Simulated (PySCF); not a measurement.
# H$_{3}$AlN, SMILES `[NH+][AlH2]` (charge 1, multiplicity 3)

These are PySCF with PBE0-D3(BJ)/def2-TZVP values and carry that method's errors.

The highest occupied spin orbital is -14.76 eV, the total energy comes out as -298.4250 Ha and the cost is around 23 core-seconds (rough).

```xyz
5

N      1.1452    -0.0608     0.0156
Al    -0.8352     0.0441    -0.0111
H      2.1734    -0.1148     0.0290
H     -1.3225    -1.4345     0.0540
H     -1.1610     1.5660    -0.0875
```
Charge +1, spin multiplicity 3.
